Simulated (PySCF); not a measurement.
Cartesian coordinates in Å; atom numbers follow the order of the lines, from 1:
```xyz
17

C    -1.8638    1.4291   -0.0502
N    -1.0564    0.3466    0.4642
Si   -1.0319   -1.2802   -0.1603
Si    1.1375   -1.9681    0.4098
O     2.1081   -0.6692    0.0252
Si    2.0305    0.9447   -0.3642
H    -2.8771    1.4851    0.3914
H    -1.3699    2.4013    0.1159
H    -1.9867    1.3143   -1.1382
H    -0.8052    0.4661    1.4408
H    -2.1195   -2.2038    0.3161
H    -1.1812   -1.1571   -1.6449
H     1.2504   -2.2464    1.8775
H     1.6157   -3.1767   -0.3259
H     1.5985    1.7745    0.8008
H     1.1276    1.1915   -1.5274
H     3.4145    1.3566   -0.7419
```

Geometry: PBE0-D3(BJ)/def2-SVP; GIAO shifts from PySCF 2.14.0 with density-fitted response routines, gas phase, non-relativistic, averaged over equivalent atoms.

At PBE0/pcSseg-1 (178 basis functions, 24 s wall time on 1 thread of an Arm Neoverse V1, shared host):
```
      atoms  δ (ppm)
         C1     35.0
         N2     10.5
        Si4    -28.3
        Si6    -37.2
        Si3    -43.2
         O5    -11.4
    H13/H14     5.27
H15/H16/H17     4.88
    H11/H12     4.82
   H7/H8/H9     2.73
        H10    -0.91
```

References, each an isolated molecule treated in the same way: TMS for 13C (σref 184.41) and 29Si (σref 351.99) and 1H (σref 31.27); 15N (σref 265.67) against NH3; 17O (σref 334.56) against H2O.

Predict the values at KT3/pcSseg-1 on the same geometry.

Results:


```csv
atoms,δ at KT3/pcSseg-1,change
C1,36.5,+1.5
N2,17.1,+6.6
Si4,-30.2,-1.9
Si6,-40.0,-2.8
Si3,-44.0,-0.8
O5,-6.7,+4.7
H13/H14,5.22,-0.05
H15/H16/H17,4.82,-0.06
H11/H12,4.78,-0.04
H7/H8/H9,2.78,+0.05
H10,-0.84,+0.07
```

Chemical shifts δ = σref − σ; 13C (σref 182.31) and 29Si (σref 365.51) and 1H (σref 31.32) against TMS; 15N (σref 262.01) against NH3; H2O for 17O (σref 329.03), all at this level.

The largest change is at N2 (nitrogen bonded to C, Si, H). Cost: 178 basis functions, 36 s wall time on 1 thread of an Arm Neoverse V1, shared host.

Experimental scales use liquid or dissolved standards, which lie at an offset from isolated NH3 (liquid NH3: subtract about 20 ppm) and H2O (liquid H2O: subtract about 36 ppm).
